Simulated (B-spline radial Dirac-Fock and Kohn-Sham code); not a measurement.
# EELS cross sections of the Fr N6 edge

System: neutral francium, configuration 1s2 2s2 2p6 3s2 3p6 3d10 4s2 4p6 4d10 4f14 5s2 5p6 5d10 6s2 6p6 7s1. The computed values come from a radial atomic solver: the first Born approximation with generalised oscillator strengths from a Dirac-Hartree-Slater potential (longitudinal and transverse terms; continuum final states only, so no white lines or fine structure). The edge is taken at 268.0 eV (tabulated value).

The run's input, task.json:

```json
{"items": [{
  "Z": 87,
  "q": 0,
  "cfg": [[1, 0, 2], [2, 0, 2], [2, 1, 6], [3, 0, 2], [3, 1, 6], [3, 2, 10], [4, 0, 2], [4, 1, 6], [4, 2, 10], [4, 3, 14], [5, 0, 2], [5, 1, 6], [5, 2, 10], [6, 0, 2], [6, 1, 6], [7, 0, 1]],
  "A": 223,
  "rrms": 5.6951,
  "do": "eels",
  "beams": [[60, 10], [60, 20], [60, 50], [60, 100], [80, 5], [80, 20], [100, 100], [120, 10], [120, 20], [120, 50], [200, 5], [200, 10], [300, 5], [300, 50]],
  "edges": {"N6": 268.0}
}]}
```

Command: `python xray2_run.py task.json out`

Partial cross sections σ(β, Δ) in barn, integrated over a window Δ above the edge and up to the collection semi-angle β, for parallel illumination:

```csv
E₀ (kV),β (mrad),Δ = 25 eV,Δ = 50 eV,Δ = 100 eV,Δ = 200 eV,Δ = 300 eV
60,10,405,882,3680,13200,20300
60,20,759,1520,5720,20500,32400
60,50,1660,2960,8650,28700,45800
60,100,2080,3630,9810,31100,49700
80,5,212,477,2050,7190,10800
80,20,714,1410,5180,18600,29600
100,100,?,?,?,?,?
120,10,367,784,3230,11900,18800
120,20,663,1280,4500,16100,25800
120,50,1180,2090,5980,19700,31600
200,5,210,471,2060,7670,12000
200,10,353,734,2920,10800,17300
300,5,214,474,2060,7750,12300
300,50,751,1350,3940,13100,21100
```

Problem. Give the row for 100 kV and 100 mrad.

Solution. 1440 b for 25 eV, 2530 b for 50 eV, 6990 b for 100 eV, 22500 b for 200 eV, 36100 b for 300 eV.
